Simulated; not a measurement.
Reactions of C2H9NOSi2 (`C=C[SiH2]N[SiH2]O`).

Calculated with an electronic-structure code (gas phase, PBE0-D4/def2-TZVP geometries, no zero-point term in ΔE). CCSD(T)/CBS is the MP2 limit (def2-TZVPP, def2-QZVPP) plus CCSD(T) − MP2 in def2-TZVPP, frozen cores. This one scheme is used for every species. DFT in def2-TZVPP. For Br outer-core shells are correlated without core-valence functions, which leaves a few kJ/mol of doubt a bond. Scalar relativity is left out up to krypton. Each species was taken in one conformer, which may not be the lowest.

| reaction | PBE-D4 (kJ/mol) | HF/CBS(def2) (kJ/mol) |
| --- | --- | --- |
| `C=C[SiH2]N[SiH2]O` + `CC(O)F` → `C=COC(C)F` + `O[SiH2]N[SiH3]` | 57 | 54 |
| `C=C[SiH2]N[SiH2]O` + `N=CF` → `O[SiH2]/N=C/F` + `C=C[SiH2]N` | 15 | 8 |
| `C=C[SiH2]N[SiH2]O` + `CCBS` → `O[SiH2]CBS` + `C=C[SiH2]NC` | 88 | 103 |
| `C=C[SiH2]N[SiH2]O` + `C=C[SiH](F)Br` → `O[SiH2]N[SiH2]F` + `C=C[SiH](Br)C=C` | -11 | -15 |
| `C=C[SiH2]N[SiH2]O` + `CO[SiH2]S` → `CO[SiH2]S[SiH2]O` + `C=C[SiH2]N` | -19 | 11 |
| `C=C[SiH2]N[SiH2]O` + H–F → `O[SiH2]N[SiH2]F` + ethylene | -134 | -178 |
| `C=C[SiH2]N[SiH2]O` → `C=C[SiH2]N` + `O[SiH]` | 253 | 259 |
| `C=C[SiH2]N[SiH2]O` + `NCF` → `NC(F)[SiH2]O` + `C=C[SiH2]N` | 96 | 114 |
| `C=C[SiH2]N[SiH2]O` + `CO[SiH2]Cl` → `C=C[SiH2]Cl` + `CO[SiH2]N[SiH2]O` | 1 | 1 |
| `C=C[SiH2]N[SiH2]O` + NH₃ → `N[SiH2]N[SiH2]O` + ethylene | -45 | -71 |

Q: Give the CCSD(T)/CBS values in the same order. (Best estimate.)

A: the program gave: 64, 18, 99, -16, -8, -146, 266, 107, -1, -54 kJ/mol.

Largest T1 diagnostic: 0.016, for `O[SiH]`.

Wall-clock times of runs on species here (2 to 15 atoms): PBE-D4/def2-TZVPP single point (25 runs), 0.2 to 11 s each on 2 to 4 threads, plus one NVIDIA H100 GPU for 4 of the runs; PBE0-D4/def2-TZVP vibrational analysis (20 runs), 1.2 s to 5.3 min each on 2 to 4 threads, plus one NVIDIA H100 GPU for 4 of the runs. They ran on various AMD EPYC, Arm Neoverse and Intel Xeon processors (where recorded). Some hosts and some GPUs were shared with other jobs. The program was a development build.
